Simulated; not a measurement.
Reactions of `B[NH][GaH][O][SiH3]`.

Program: an electronic-structure code. Geometries: PBE0-D4/def2-TZVP. ΔE: electronic, gas phase. CCSD(T)/CBS adds triple-zeta CCSD(T) − MP2 to the extrapolated MP2 energy (def2 sets, frozen cores). This one scheme is used for every species. Functionals use def2-TZVPP. B3LYP here is the variant with VWN-RPA as its local correlation; programs differ in this. For Ga outer-core shells are correlated without core-valence functions, which leaves a few kJ/mol of doubt a bond. Scalar relativity is left out up to krypton. One conformer a species, not always the lowest.

```
                                                                                     reaction  B3LYP-D4 (eV)  ωB97X-V (eV)  r2SCAN-D4 (eV)  PBE-D4 (eV)  CCSD(T)/CBS(def2) (eV)
                                        `B[NH][GaH][O][SiH3]` + H₂ → `[SiH3][O][GaH2]` + `BN`           0.18          0.17            0.20         0.15                    0.28
`B[NH][GaH][O][SiH3]` + `F[Si](F)(Cl)O[SiH3]` → `B[NH][GaH][F]` + `F[Si](Cl)(O[SiH3])O[SiH3]`          -0.04         -0.03            0.00        -0.02                    0.04
                                   `B[NH][GaH][O][SiH3]` + NH₃ → `[NH2][GaH][O][SiH3]` + `BN`          -0.09         -0.10           -0.10        -0.10                   -0.06
                 `B[NH][GaH][O][SiH3]` + `OC[SiH2]Cl` → `BOC[SiH2]Cl` + `[NH2][GaH][O][SiH3]`          -0.11         -0.11           -0.10        -0.06                   -0.11
          `B[NH][GaH][O][SiH3]` + `[Cl][GaH][Cl]` → `B[NH][GaH2]` + `[SiH3][O][Ga]([Cl])[Cl]`           0.24          0.22            0.24         0.25                    0.24
                                    `B[NH][GaH][O][SiH3]` + CH₄ → `B[NH][GaH][CH3]` + silanol           1.04          1.00            1.02         0.92                    0.98
                                    `B[NH][GaH][O][SiH3]` + H₂S → `[SiH3][O][GaH][SH]` + `BN`          -0.63         -0.60           -0.67        -0.70                   -0.57
                                      `B[NH][GaH][O][SiH3]` + H–F → `B[NH][GaH][F]` + silanol          -0.16         -0.20           -0.20        -0.19                   -0.08
                                    `B[NH][GaH][O][SiH3]` + H₂O → `[OH][GaH][O][SiH3]` + `BN`          -0.31         -0.32           -0.34        -0.33                   -0.23
                       `B[NH][GaH][O][SiH3]` + `N[SiH3]` → `[NH2][GaH][O][SiH3]` + `BN[SiH3]`          -0.03         -0.03           -0.03        -0.03                   -0.03
```

Largest T1 diagnostic: 0.014, for `[OH][GaH][O][SiH3]`.

Wall times of runs on species here (2 to 13 atoms): PBE-D4/def2-TZVPP single point (24 runs), 0.1 to 12 s each on 2 to 4 threads, plus one NVIDIA H100 GPU for one of the runs; B3LYP-D4/def2-TZVPP single point (24 runs), 0.1 to 16 s each on 2 to 4 threads, plus one NVIDIA H100 GPU for one of the runs; CCSD(T)/def2-TZVPP single point (24 runs), 0.1 s to 5.9 min each on 2 to 4 threads, plus one NVIDIA H100 GPU for 2 of the runs; PBE0-D4/def2-TZVP vibrational analysis (22 runs), 0.15 s to 3.7 min each on 2 to 4 threads, plus one NVIDIA H100 GPU for one of the runs. They ran on various AMD EPYC, Arm Neoverse and Intel Xeon processors (where recorded). Some hosts and some GPUs were shared, so the times are rough. The program was a development build.
